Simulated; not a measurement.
`CC[NH][GeH3]` + `[AlH2][SiH2]S` → `CC[SiH]([AlH2])S` + `[NH2][GeH3]`  (formal exchange of groups at a C–N bond)

Isolated molecules relaxed with PBE0-D4/def2-TZVP; ΔE leaves out vibrations. CBS: MP2 limit from def2 TZ/QZ plus the TZ coupled-cluster correction, frozen cores. DFT in def2-TZVPP. For Ge outer-core shells are correlated without core-valence functions, which leaves a few kJ/mol of doubt a bond. Scalar relativity is left out up to krypton. Each species was taken in one conformer, which may not be the lowest. Close contacts that the SMILES don't draw, and that count in the energies: S···Al 2.51 Å in `CC[SiH]([AlH2])S`.

`CC[NH][GeH3]`:

Z-matrix (Å, degrees):
```
C
C 1 1.516
H 1 1.094 2 110.8
H 1 1.093 2 111.0 3 -119.6
H 1 1.092 2 110.5 3 119.6
N 2 1.453 1 111.2 3 -62.0
H 2 1.096 1 109.2 3 179.0
H 2 1.102 1 109.2 3 63.4
Ge 6 1.839 2 118.3 1 -170.1
H 6 1.012 2 111.2 1 56.9
H 9 1.537 6 107.0 2 63.5
H 9 1.549 6 113.3 2 -56.0
H 9 1.536 6 107.2 2 -176.9
```

`[AlH2][SiH2]S`:

```xyz
8

Al   -0.838    0.516    1.536
Si    0.042   -0.503   -0.520
S     1.584    0.797   -1.263
H    -0.253    1.889    2.073
H    -2.003   -0.215    2.330
H    -1.025   -0.676   -1.549
H     0.596   -1.865   -0.267
H     1.896    0.057   -2.341
```

`CC[SiH]([AlH2])S`:

Z-matrix (Å, degrees):
```
C
C 1 1.528
H 1 1.093 2 111.5
H 1 1.093 2 111.2 3 -120.0
H 1 1.093 2 111.6 3 120.2
Si 2 1.881 1 111.8 3 -59.9
H 2 1.094 1 110.7 3 178.5
H 2 1.095 1 110.3 3 60.5
S 6 2.294 2 105.1 1 176.3
Al 6 2.395 2 125.7 1 107.1
H 6 1.493 2 109.4 1 -73.4
H 9 1.344 6 94.3 2 145.3
H 10 1.586 6 115.6 2 -1.9
H 10 1.585 6 119.1 2 -176.8
```

`[NH2][GeH3]`:

Z-matrix (Å, degrees):
```
Ge
N 1 1.843
H 1 1.536 2 106.9
H 1 1.548 2 114.5 3 -120.5
H 1 1.536 2 106.8 3 119.0
H 2 1.011 1 113.7 3 59.1
H 2 1.011 1 113.6 3 -176.9
```

```json
{"level": "PBE", "ΔE (eV)": "-0.87"}
{"level": "MP2/def2-TZVPP", "ΔE (eV)": "-0.85"}
```

(1) What does CCSD(T)/CBS give? (Best estimate.)

Largest T1 diagnostic among the species: 0.012.

Answers

(1) Computed: -0.79 eV. The listed levels differ from it by -0.08, -0.06 eV.

The D4 term adds −0.06 eV with B3LYP and −0.03 eV with PBE0; it sums over pairs of atoms, weighted by their polarisabilities, and B3LYP, whose exchange is more repulsive, gets the larger term. In def2-TZVPP, CCSD(T) changes the Hartree–Fock value by −0.32 eV (the triples alone add −0.06 eV) and MP2 changes it by −0.39 eV. From PBE to PBE0 (25 % exact exchange), in def2-TZVPP and without D4, ΔE moves by +0.03 eV.

B3LYP here is the variant with VWN-RPA as its local correlation; programs differ in this.

CCSD(T)/CBS has its own doubt, a few kJ/mol and more with outer-core shells, so smaller differences from it don't rank the levels.

Wall times of runs on species here (7 to 14 atoms): PBE0-D4/def2-TZVPP single point (4 runs), 1.4 to 6.5 s each on 2 to 4 threads; CCSD(T)/def2-TZVPP single point (4 runs), 6 s to 19 min each on 2 to 4 threads, plus one NVIDIA H100 GPU for one of the runs; PBE0-D4/def2-TZVP relaxation (4 runs), 9 to 57 s each on 2 to 4 threads, plus one NVIDIA H100 GPU for one of the runs; PBE0-D4/def2-TZVP vibrational analysis (3 runs), 38 to 91 s each on 2 threads, plus one NVIDIA H100 GPU for one of the runs. They ran on AMD EPYC 7R13 or Arm Neoverse V1 (where recorded). Some hosts and some GPUs were shared, and the program was a development build.
